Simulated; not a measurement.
Species: the germanium ion Ge+. Configuration: [Ar] 3d10 4s2 4p1 (the NIST ground configuration).

All-electron calculation, Dirac Kohn-Sham, exchange-only B88, spin-unpolarised, spherical densities, point nucleus; open shells fill j = l - 1/2 first. Program: a radial shooting solver on a logarithmic mesh with Libxc functionals.

Energy parts (Ry):
| part | energy |
|---|---|
| total | -4195.12511 |
| kinetic | 4286.83917 |
| electron-nucleus | -10109.20421 |
| Hartree | 1783.70811 |
| exchange | -156.46819 |

Orbitals (lengths in bohr, moments of r in powers of bohr; <r^-3> diverges for s and p1/2; r(max) is where P^2 peaks; r(90%) holds 90 % of the orbital's charge):
\begin{tabular}{lrrrrrr}
orbital & occ. & eigenvalue (Ry) & <r^-3> & <r^2> & r(90%) & r(max) \\ \hline
1s1/2 & 2 & -806.1859 & - & 0.002973 & 0.0840 & 0.03072 \\
2s1/2 & 2 & -101.3786 & - & 0.05198 & 0.325 & 0.1761 \\
2p1/2 & 2 & -90.25756 & - & 0.04033 & 0.297 & 0.1391 \\
2p3/2 & 4 & -87.91282 & 959.4 & 0.04182 & 0.302 & 0.1421 \\
3s1/2 & 2 & -12.93443 & - & 0.4498 & 0.934 & 0.5423 \\
3p1/2 & 2 & -9.26966 & - & 0.4825 & 0.985 & 0.5373 \\
3p3/2 & 4 & -8.95466 & 129.9 & 0.4988 & 1.00 & 0.5457 \\
3d3/2 & 4 & -2.74846 & 14.47 & 0.6897 & 1.25 & 0.5012 \\
3d5/2 & 6 & -2.70540 & 14.05 & 0.7001 & 1.25 & 0.5041 \\
4s1/2 & 2 & -1.39358 & - & 4.778 & 3.06 & 1.712 \\
4p1/2 & 1 & -0.77927 & - & 7.685 & 3.94 & 2.075 \\
4p3/2 & 0 & -0.76179 & 7.254 & 7.932 & 4.00 & 2.110 \\
\end{tabular}

The highest occupied level is 4p1/2 at -10.602 eV. For comparison, the ionisation energy in NIST's Atomic Spectra Database is 15.935 eV (measured). In exact Kohn-Sham theory the highest level is minus the ionisation energy, but local and semilocal functionals leave it too shallow, through self-interaction and a potential that decays too fast; potentials with the right tail come closer. Summed over all electrons, <r^2> = 28.42 bohr^2, which gives a Langevin (diamagnetic) susceptibility term of -22.5 x 10^-6 cm^3/mol. The density falls to 0.001 e/bohr^3 at r = 3.95 bohr.

Beside tabulated values, note that spin-unpolarised runs miss the spin-polarisation part of the exchange energy of open shells.

Timing: the run behind this took 0.12 s of wall time on one thread (processor not recorded).
